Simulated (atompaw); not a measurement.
Building the PAW (atompaw) potential for sulfur (S) (LDA (PW92), scalar-relativistic).

atompaw 4.2.0.5 was run on this input:

```
S 16
LDA-PW scalarrelativistic loggrid 1500 logderivrange -5 5 251
3 3 0 0 0 0
3 1 2
0 0 0
c
c
v
c
v
1
1.45 1.45 1.40 0.90
y
-1.45
n
y
-1.7
n
bloechl sinc
2 0 ultrasoft
PWSCFOUT
UPFDX 0.0125d0 UPFXMIN -7.d0 UPFZMESH 16.d0
END
```

Command:

```bash
atompaw < S.input > S.log
```

The program printed (summary file):

```
[... start of the log left out ...]
   3  1      2.0000000E+00 -2.0633250E+00

 Total energy
   Total                    :     -793.14840027339915
   Valence                  :      -60.99036640583876

 PAW parameters:
       lmax =            1
         rc =    1.4571557138962390
        irc =          999
   rc_shape =    1.4571557138962390
    rc_vloc =    1.4000393147673784
    rc_core =   0.90177539403766782
   Vloc: Non norm-conserving form with l= 2;e=   0.0000E+00
   Projector type: Bloechl + Gram-Schmidt ortho.
   Sinc^2 compensation charge shape zeroed at rc

 Number of basis functions     4
 No.   n  nodes  l      Energy         Cp coeff         Occ
  1    3    2    0   -0.2895640E+01 -0.2644985E+02  0.2000000E+01
  2  999    3    0   -0.1450000E+01  0.6470564E+01  0.0000000E+00
  3    3    1    1   -0.2063325E+01 -0.1978518E+02  0.2000000E+01
  4  999    2    1   -0.1700000E+01  0.2899568E+02  0.0000000E+00

 Eigenvalues of overlap operator (in the basis of projectors):
    1       -8.94322503E-02
    2       -1.22211104E-02
    3        2.78457568E+00
    4        5.30909220E+00

The overlap operator has at least one negative eigenvalue!
It might be not positive definite...
Program is stopping.
This probably means that your projectors are too similar
or that your PAW basis is incomplete.
Advice: try to change your input parameters (f.i. : reference energies).
```

The run stopped because the overlap operator built from these waves and projectors is not positive definite.

The run took about 0.32 s on one core of a shared server CPU.
